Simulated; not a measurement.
Values are calculated unless marked as measured or tabulated.
Question: Am46+, configuration [Kr] 4d10 4f3. Level of theory: scalar-relativistic Kohn-Sham, PBE, spin-unpolarised, spherical densities, point nucleus (a radial shooting solver on a logarithmic mesh with Libxc functionals). Some entries of the table are withheld. Estimate them.

orbital  occ.  eigenvalue (eV)  <r> (bohr)  <r^2> (bohr^2)
1s          2        -127726.4     0.01298       0.0002380
2s          2        -25847.52     0.05451        0.003543
2p          6        -21569.47     0.05131        0.003231
3s          2        -8100.278      0.1401             (1)
3p          6              (2)      0.1448         0.02433
3d         10        -5960.797      0.1318         0.02023
4s          2        -3429.170         (3)             (4)
4p          6        -3015.632      0.3078             (5)
4d         10        -2639.955      0.3095          0.1096
4f          3        -2286.626      0.2872         0.09365

Answer: 
(1) 3s <r^2> (bohr^2): 0.02247
(2) 3p eigenvalue (eV): -6918.013
(3) 4s <r> (bohr): 0.2896
(4) 4s <r^2> (bohr^2): 0.09444
(5) 4p <r^2> (bohr^2): 0.1073

Time and hardware: the calculation behind this needed 0.17 s on one thread (processor not recorded).
